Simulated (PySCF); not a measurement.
# SMILES CC#C[C@@]1(F)CC[C@@H]1[NH3+], [C7H11FN]+, charge +1

Molfile (atoms numbered from 1):
```
C7H11FN
     RDKit          3D

 20 20  0  0  0  0  0  0  0  0999 V2000
    3.5863   -0.4920   -1.3723 C   0  0  0  0  0  0  0  0  0  0  0  0
    2.3039   -0.3675   -0.7414 C   0  0  0  0  0  0  0  0  0  0  0  0
    1.2234   -0.2374   -0.2315 C   0  0  0  0  0  0  0  0  0  0  0  0
   -0.0410   -0.1287    0.4436 C   0  0  1  0  0  0  0  0  0  0  0  0
   -0.3099   -1.2869    1.1783 F   0  0  0  0  0  0  0  0  0  0  0  0
   -0.3525    1.1227    1.2893 C   0  0  0  0  0  0  0  0  0  0  0  0
   -1.7370    1.2223    0.6220 C   0  0  0  0  0  0  0  0  0  0  0  0
   -1.3149    0.1652   -0.4078 C   0  0  2  0  0  0  0  0  0  0  0  0
   -2.2137   -1.0180   -0.5198 N   0  0  0  0  0  0  0  0  0  0  0  0
    4.3697   -0.4430   -0.6176 H   0  0  0  0  0  0  0  0  0  0  0  0
    3.6563   -1.4455   -1.8935 H   0  0  0  0  0  0  0  0  0  0  0  0
    3.7294    0.3176   -2.0862 H   0  0  0  0  0  0  0  0  0  0  0  0
    0.3113    1.9503    1.0599 H   0  0  0  0  0  0  0  0  0  0  0  0
   -0.3464    0.9387    2.3594 H   0  0  0  0  0  0  0  0  0  0  0  0
   -2.5404    0.8838    1.2730 H   0  0  0  0  0  0  0  0  0  0  0  0
   -1.9978    2.1937    0.2131 H   0  0  0  0  0  0  0  0  0  0  0  0
   -1.0931    0.5613   -1.3986 H   0  0  0  0  0  0  0  0  0  0  0  0
   -2.1746   -1.5187    0.3865 H   0  0  0  0  0  0  0  0  0  0  0  0
   -3.1815   -0.7409   -0.7228 H   0  0  0  0  0  0  0  0  0  0  0  0
   -1.8827   -1.6663   -1.2463 H   0  0  0  0  0  0  0  0  0  0  0  0
  1  2  1  0
  2  3  3  0
  3  4  1  0
  4  5  1  1
  4  6  1  0
  6  7  1  0
  7  8  1  0
  8  9  1  0
  8  4  1  0
  1 10  1  0
  1 11  1  0
  1 12  1  0
  6 13  1  0
  6 14  1  0
  7 15  1  0
  7 16  1  0
  8 17  1  6
  9 18  1  0
  9 19  1  0
  9 20  1  0
M  CHG  1   9   1
M  END
```

Method: GIAO B3LYP/pcSseg-1 magnetisability, rotational g tensor and spin-rotation constants, non-relativistic, gas phase (PySCF 2.14.0). Geometry: GFN2-xTB.

For an ion the centre-of-mass motion in the field is neglected.

How diamagnetic is it, and how anisotropic?

Isotropic -1385 × 10⁻³⁰ J/T², or -83.4 × 10⁻⁶ cm³/mol; principal values -1495, -1377, -1284 × 10⁻³⁰ J/T², anisotropy 183 × 10⁻³⁰ J/T² (root of half the summed squared differences of the principal values). The susceptibility is in cgs units.

Split it along the inertial axes a, b, c into diamagnetic and paramagnetic parts about the centre of mass, with the quadrupole moment.


```
axis  χ (10⁻⁶ cm³/mol)  diamagnetic (10⁻⁶ cm³/mol)  paramagnetic (10⁻⁶ cm³/mol)  summed x² of all electrons (Å²)  quadrupole Θ (D Å)
   a             -88.9                      -521.0                        432.1                            281.6              +25.77
   b             -83.7                     -1404.7                       1321.0                             73.3               -3.52
   c             -77.6                     -1505.4                       1427.7                             49.5              -22.25
```
Anisotropies 2χaa − χbb − χcc = -16.4 and 2χbb − χaa − χcc = -0.9 × 10⁻⁶ cm³/mol. Θ is traceless in Buckingham's convention.

And the rotational g tensor?


| axis | rotational constant (GHz) | g | nuclear part | electronic part |
| --- | --- | --- | --- | --- |
| a | 2.8682 | +0.0155 | 0.5977 | -0.5823 |
| b | 0.9283 | +0.0103 | 0.5863 | -0.5761 |
| c | 0.8693 | +0.0117 | 0.5947 | -0.5831 |

Asymmetric top; isotopes 12C, 19F, 1H, 14N; no vibrational averaging.

Cost: the PySCF run behind this (20 atoms in its input) needed 32 s of wall time on one thread of Intel Xeon 6975P-C, with a peak memory of 0.99 GiB. The host was shared with other jobs, which can slow a run.
